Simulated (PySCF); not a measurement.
Species: 3-methylindole, C₉H₉N.
Numbering: `[CH3:1][c:2]1[cH:3][nH:4][c:5]2[cH:6][cH:7][cH:8][cH:9][c:10]12`

Geometry (PBE0-D3(BJ)/def2-SVP, Å), atoms numbered from 1 in this order:
```
atom  x, y, z in Å
C1     3.3975   -0.8660   -0.4605
C2     2.2479    0.0702   -0.3078
C3     2.2677    1.4409   -0.3872
N4     1.0029    1.9480   -0.1900
C5     0.1292    0.9143    0.0229
C6    -1.2475    0.9189    0.2678
C7    -1.8726   -0.3078    0.4461
C8    -1.1475   -1.5136    0.3828
C9     0.2186   -1.5157    0.1400
C10    0.8795   -0.2907   -0.0450
H11    3.2368   -1.5708   -1.2932
H12    3.5489   -1.4720    0.4483
H13    4.3328   -0.3231   -0.6589
H14    3.1096    2.1060   -0.5736
H15    0.7598    2.9268   -0.1955
H16   -1.8130    1.8526    0.3173
H17   -2.9476   -0.3382    0.6391
H18   -1.6731   -2.4602    0.5277
H19    0.7736   -2.4562    0.0930
```

NICS is the negative of the GIAO shielding at a point without a nucleus: at the ring centre (0) and 1 Å above and below it (1); zz is the component along the ring normal. Level: GIAO PBE0/pcSseg-1 (PySCF, non-relativistic, gas phase) on the PBE0-D3(BJ)/def2-SVP geometry, one conformer.

Ring bond lengths (Å), with Mayer bond orders in brackets: C2–C3 1.373 (1.58), C3–N4 1.377 (1.12), N4–C5 1.370 (1.04), C5–C10 1.421 (1.20), C10–C2 1.439 (1.27); C5–C6 1.398 (1.35), C6–C7 1.388 (1.50), C7–C8 1.408 (1.37), C8–C9 1.388 (1.50), C9–C10 1.404 (1.34), C10–C5 1.421 (1.20).

Task: Give the NICS values of each ring in ppm.

Result: 
```json
{"ring": "C2–C3–N4–C5–C10", "type": "5-membered ring with N; formal bonds all aromatic", "NICS(0)": "-13.0", "NICS(1), two faces": "-11.3 / -11.3", "NICS(1)zz, two faces": "-28.1 / -28.1", "rms pucker (Å)": "0.00", "centre to ring atoms, mean (Å)": "1.19"}
{"ring": "C5–C6–C7–C8–C9–C10", "type": "6-membered carbocycle; formal bonds all aromatic", "NICS(0)": "-10.3", "NICS(1), two faces": "-12.0 / -12.0", "NICS(1)zz, two faces": "-29.9 / -29.9", "rms pucker (Å)": "0.00", "centre to ring atoms, mean (Å)": "1.40"}
```

Task: What can be read from them?

Result: 
- C2–C3–N4–C5–C10: mean NICS(1)zz -28.1 ppm, shielded. The ring is flat and has no four-coordinate atom; by the NICS criterion it is aromatic, though in fused rings the probe also feels the neighbouring ring.
- C5–C6–C7–C8–C9–C10: mean NICS(1)zz -29.9 ppm, shielded, aromatic by this magnetic criterion (flat ring, no four-coordinate atom), though in fused rings the probe also feels the neighbouring ring.

Task: How equal are the bonds by HOMA? HOMA = 1 − mean of α(R − Ropt)² over the ring bonds, with Krygowski's 1993 parameters (CC: Ropt 1.388 Å, α 257.7 Å⁻²; CN: Ropt 1.334 Å, α 93.52 Å⁻²).

Result: 
- C2–C3–N4–C5–C10: HOMA 0.74; the largest term is that of C10–C2, α(R − Ropt)² = 0.68. The geometric and the magnetic index point the same way.
- C5–C6–C7–C8–C9–C10: HOMA 0.92 = 1 − EN − GEO, with mean bond length 1.401 Å, EN = α(Ropt − mean)² = 0.046 and GEO = α × variance = 0.035. The geometric and the magnetic index point the same way.

Task: How do the values depend on the level or the medium?

Result: 
| level | NICS(0), C2–C3–N4–C5–C10 | mean NICS(1)zz, C2–C3–N4–C5–C10 | NICS(0), C5–C6–C7–C8–C9–C10 | mean NICS(1)zz, C5–C6–C7–C8–C9–C10 |
| --- | --- | --- | --- | --- |
| PBE0/pcSseg-1, gas | -13.0 | -28.1 | -10.3 | -29.9 |
| wB97X-D/pcSseg-1, gas | -12.6 | -27.7 | -10.2 | -29.8 |
| PBE0/pcSseg-1, IEF-PCM chloroform | -12.9 | -28.7 | -10.1 | -29.8 |
| PBE0/pcSseg-1, IEF-PCM tetrahydrofuran | -12.9 | -28.7 | -10.1 | -29.8 |

The geometry is the same throughout; the continuum's cavity takes Bondi-type radii × 1.2.

Wall times with 19 atoms in the input: PBE0/pcSseg-1 NMR shielding (3 runs), 39 to 41 s each; wB97X-D/pcSseg-1 NMR shielding, 48 s. They ran on one thread of Intel Xeon Platinum 8375C or Intel Xeon Platinum 8488C. The times give a sense of scale, and aren't a controlled comparison. The hosts were shared, so the times are rough.
